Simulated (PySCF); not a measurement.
# Dipole moment and polarisability of (Cl2In-mu-NCS)2

Compound: (Cl2In-mu-NCS)2, C₂Cl₄In₂N₂S₂.
Geometry (PBE0-D3(BJ)/def2-SVP, Å), atoms numbered from 1 in this order:
```xyz
12
C2Cl4In2N2S2 angstrom
In     1.614    0.199    0.477
Cl     2.310    2.278    1.234
Cl     2.919   -1.696    0.185
N     -0.327   -0.419    1.344
C     -0.645   -0.669    2.495
S     -1.053   -0.987    3.966
In    -1.520   -0.468   -0.521
Cl    -3.210    1.118   -0.491
Cl    -1.656   -2.658   -1.278
N      0.330    0.446   -1.300
C      0.542    1.019   -2.357
S      0.812    1.754   -3.704
```

Level: PBE0/def2-SVPD (PySCF), static field, nuclei fixed, core orbitals frozen in the response. The polarisability tensor in these axes (au):

```
x   182.39   6.45 -19.83
y     6.45 194.00 -30.10
z   -19.83 -30.10 259.42
```

Give the principal values, the mean and the anisotropy Δα = √{½[(α1 − α2)² + (α2 − α3)² + (α1 − α3)²]}.

Principal values 177.46, 182.54 and 275.80 au; mean 211.93 au = 31.41 Å³ = 34.94 × 10⁻⁴⁰ C²·m²/J; Δα = 95.90 au (45 % of the mean).

What is the dipole moment, and where does it point?

(-0.22, 0.50, 0.36) D, 0.65 D in size, pointing from the negative to the positive side. Measured along this direction, the outermost atoms are Cl3 and Cl9 at the negative end and S6 at the positive end.

In a dilute gas of rigid molecules at 298 K, how does the orientational term μ²/3kT compare with the electronic polarisability?

In Gaussian units μ²/3kT = 3.47 Å³ against 31.41 Å³, a ratio of 0.11; the Debye molar polarisation (4π/3)N_A(α + μ²/3kT) is 88.0 cm³/mol, leaving out the vibrational part.

Find the Langevin capture rate constant for H3O+ (19.018 u) meeting this molecule (485.633 u), k = 2.342 × 10⁻⁹ cm³/s × √(α in Å³ / reduced mass in u).

The reduced mass is 18.30 u, so k = 3.07 × 10⁻⁹ cm³/s. The formula leaves out the permanent dipole, which adds to the capture rate.

Give the principal axes and the span of the nuclei along them.

Largest value along (-0.22, -0.35, 0.91), where the nuclei span 8.35 Å; middle along (-0.23, 0.92, 0.30), 4.41 Å; least along (0.95, 0.14, 0.28), 5.89 Å. The strongest response lies along the longest span, while the other two are in reverse order.

Molar refractivity from α?

Lorentz–Lorenz: R = (4π/3)N_A α = 2.5225 cm³/(mol·Å³) × 31.41 Å³ = 79.2 cm³/mol, in the limit of long wavelengths.

In TDDFT the mean static polarisability is Σ f/ω² over all singlet excitations (ω in hartree). How much of it do the 10 lowest give? Their energies (eV) and oscillator strengths: 3.83, 0.0000; 3.93, 0.0000; 4.60, 0.2464; 4.72, 0.0067; 4.91, 0.0005; 4.92, 0.0040; 4.98, 0.0012; 4.99, 0.0001; 5.01, 0.0001; 5.04, 0.0165.

They add up to 9.52 au, 4.5 % of the 211.93 au; the largest single term is 8.63 au, from the state at 4.60 eV. Terms in order: 0.00, 0.00, 8.63, 0.22, 0.02, 0.12, 0.04, 0.00, 0.00, 0.48 au. Higher excitations give the rest. The strengths listed sum to 0.276.

Geometry: PBE0-D3(BJ)/def2-SVP, one conformer, isolated molecule. Atoms past krypton carry effective core potentials; spin–orbit coupling is left out.

Timing: the TDDFT PBE0/def2-SVPD run behind this (12 atoms in its input) took 14 min on one thread of Arm Neoverse V1, with a peak memory of 1.7 GiB. The host was shared with other jobs, which can slow a run.
